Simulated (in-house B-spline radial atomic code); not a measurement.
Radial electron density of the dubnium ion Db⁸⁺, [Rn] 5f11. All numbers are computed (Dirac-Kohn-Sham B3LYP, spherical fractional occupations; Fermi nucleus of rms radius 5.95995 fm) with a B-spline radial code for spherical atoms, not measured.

Caution: exact exchange at fractional occupations of open shells leaves self-interaction of up to several eV.

Columns: r (bohr), 4πr²n(r) (electrons per bohr), bar.

```
 0.00019    5.795 #
0.000236    7.938 ##
0.000293    10.73 ##
0.000363    14.29 ###
 0.00045    18.88 ####
0.000558    24.72 #####
0.000691    32.03 #######
0.000857    41.17 #########
 0.00106    52.22 ###########
 0.00132     65.9 ##############
 0.00163     81.3 #################
 0.00202    98.99 #####################
 0.00251    118.3 #########################
 0.00311    137.7 #############################
 0.00386    155.7 #################################
 0.00478    169.7 ####################################
 0.00593    177.7 #####################################
 0.00735      178 #####################################
 0.00911    171.1 ####################################
  0.0113    160.5 ##################################
   0.014    153.1 ################################
  0.0174    156.2 #################################
  0.0215    172.5 ####################################
  0.0267    195.7 #########################################
  0.0331    209.6 ############################################
   0.041    202.1 ##########################################
  0.0508      181 ######################################
   0.063    172.8 ####################################
  0.0781    191.8 ########################################
  0.0969    210.3 ############################################
    0.12    190.2 ########################################
   0.149    149.6 ###############################
   0.185    143.5 ##############################
   0.229    160.3 ##################################
   0.284    139.7 #############################
   0.352    88.66 ###################
   0.436    62.15 #############
    0.54    60.33 #############
    0.67    52.14 ###########
    0.83     36.5 ########
    1.03     23.5 #####
    1.28    13.41 ###
    1.58    5.839 #
    1.96    1.599 
    2.43   0.2501 
    3.01  0.01958 
    3.74 0.0005785 
    4.63 6.377e-06
```

On this grid the curve has 4 maxima, near 0.00735, 0.0331, 0.0969, 0.229 bohr.

The 6p3/2 radial function P(r) = rR(r), positive near the nucleus, with its small component Q(r) (sign convention: Q ≈ (P' + κP/r)/2c):

| r (bohr) | P | Q |
| --- | --- | --- |
| 0.000691 | 0.001252 | -0.0002501 |
| 0.00106 | 0.002705 | -0.0005416 |
| 0.00163 | 0.005806 | -0.001166 |
| 0.00251 | 0.01228 | -0.002477 |
| 0.00386 | 0.02526 | -0.00513 |
| 0.00593 | 0.04976 | -0.01023 |
| 0.00911 | 0.09184 | -0.01932 |
| 0.014 | 0.1524 | -0.03349 |
| 0.0215 | 0.2099 | -0.05056 |
| 0.0331 | 0.1967 | -0.06044 |
| 0.0508 | 0.02331 | -0.04493 |
| 0.0781 | -0.2456 | 0.0009485 |
| 0.12 | -0.2088 | 0.03542 |
| 0.185 | 0.2852 | 0.009414 |
| 0.284 | 0.2544 | -0.02443 |
| 0.436 | -0.5096 | -0.001321 |
| 0.67 | -0.1731 | 0.01587 |
| 1.03 | 0.9243 | -0.001118 |
| 1.58 | 0.8564 | -0.007341 |
| 2.43 | 0.2168 | -0.002206 |
| 3.74 | 0.01133 | -0.0001244 |

Timing: the run behind this took 2.8 s of wall time on one thread (processor not recorded).
